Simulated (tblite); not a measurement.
Input of a run (GFN2-xTB geometry optimisation, gas phase (tblite 0.8.0)), started from a force field or distance geometry:
```
{"job": {"kind": "relax", "xc": "GFN2-xTB", "basis": "xTB"}, "charge": 1, "multiplicity": 2}
N      2.309800    -0.186700    -0.261200
C      0.892700    -0.040700    -0.129200
C      0.279600     1.178700    -0.049700
C     -1.103500     1.207300     0.075900
C     -1.857600     0.046000     0.163800
F     -3.200700     0.115000     0.288000
C     -1.196700    -1.158400     0.083100
C      0.173500    -1.225700    -0.045700
H      2.776000     0.563500    -0.775800
H      2.778800    -0.581200     0.554300
H      0.829500     2.125500    -0.108100
H     -1.566200     2.195700     0.135200
H     -1.793000    -2.051000     0.153300
H      0.677100    -2.188500    -0.106100
```

Output (eV, eV/Å):
```
step      E/eV     max force
  0    -627.10278    4.189
  1    -627.36378    1.134
  2    -627.42590    0.737
  3    -627.49992    0.763
  4    -627.54901    0.693
  5    -627.58857    0.569
  6    -627.61627    0.556
  7    -627.66339    0.737
  8    -627.70669    0.773
  9    -627.75606    0.650
 10    -627.79818    0.485
 11    -627.83429    0.870
 12    -627.85289    1.392
 13    -627.88416    0.469
 14    -627.90064    0.456
 15    -627.92225    0.376
 16    -627.93576    0.291
 17    -627.94598    0.292
 18    -627.95048    0.173
 19    -627.95271    0.140
 20    -627.95489    0.151
 21    -627.95653    0.118
 22    -627.95759    0.103
 23    -627.95837    0.094
 24    -627.95929    0.097
 25    -627.96023    0.092
 26    -627.96102    0.079
 27    -627.96174    0.067
 28    -627.96244    0.073
 29    -627.96300    0.066
 30    -627.96332    0.035
 31    -627.96345    0.023
 32    -627.96354    0.032
 33    -627.96366    0.035
 34    -627.96377    0.024
 35    -627.96385    0.021
 36    -627.96390    0.017
 37    -627.96394    0.023
 38    -627.96397    0.020
 39    -627.96400    0.014
 40    -627.96402    0.018
 41    -627.96406    0.016
 42    -627.96410    0.021
 43    -627.96413    0.018
 44    -627.96416    0.012
 45    -627.96419    0.016
 46    -627.96422    0.016
 47    -627.96425    0.014
 48    -627.96429    0.014
 49    -627.96432    0.018
 50    -627.96434    0.018
 51    -627.96436    0.013
 52    -627.96437    0.009
```

Problem. Summarise the run.

Solution. The energy falls by 0.862 eV over 52 L-BFGS steps, the largest force on an atom goes from 4.19 to 0.009 eV/Å, and the atoms move by 0.280 Å rms after alignment. The bond that changes most is N1–C2 (ends: nitrogen bonded to C and 2 H; carbon bonded to 2 C and N), which shortens by 0.105 Å. Bonds longer at the end by more than 0.005 Å: 4 of 14; shorter: 9. Among the angles that change most is C2–N1–H10, from 114.9° to 121.2°. Among the dihedrals that turn most is H10–N1–C2–C3, from 111° to 180°. The energy never rose by more than 1e-5 eV on the way. The first step brought 30 % of the lowering.

Problem. What are the final bond lengths?

Solution. N1–C2 1.326 Å, C2–C3 1.429 Å, C3–C4 1.366 Å, C4–C5 1.407 Å, C5–F6 1.311 Å, C5–C7 1.407 Å, C7–C8 1.366 Å, C2–C8 1.429 Å, N1–H9 1.012 Å, N1–H10 1.012 Å, C3–H11 1.080 Å, C4–H12 1.080 Å, C7–H13 1.080 Å, C8–H14 1.080 Å. Numbering counts from 1 in the input's order; the species is `[NH2+]c1ccc(F)cc1` [radical].

Its GFN2-xTB frequencies are all real (lowest 116 cm⁻¹).

These are computed values.

Wall-clock times with 14 atoms in the input: GFN2-xTB geometry optimisation, 0.27 s; GFN2-xTB harmonic vibrations run, 0.37 s. They ran on one thread of Arm Neoverse V1. Each time covers all that its run computed. The hosts were shared, so the times are rough.
